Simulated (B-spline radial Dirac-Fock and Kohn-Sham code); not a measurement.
These are calculated numbers from a radial finite-basis atomic code; the model is Dirac-Fock ΔSCF + Breit + QED. Free atoms and ions in their tabulated ground configurations, energies from the vacuum level.

Question: Order these levels by binding energy, lowest first.
A. Tl³⁺ 5d5/2
B. Nb⁺ 4p3/2
C. Cu³⁺ 3d
D. Bk²⁺ 6s
E. Cl³⁺ 3s
F. Th⁵⁺ 6s

Answer: B (46.71 eV), A (49.29 eV), C (57.09 eV), E (65.14 eV), D (76.79 eV), F (99.25 eV).
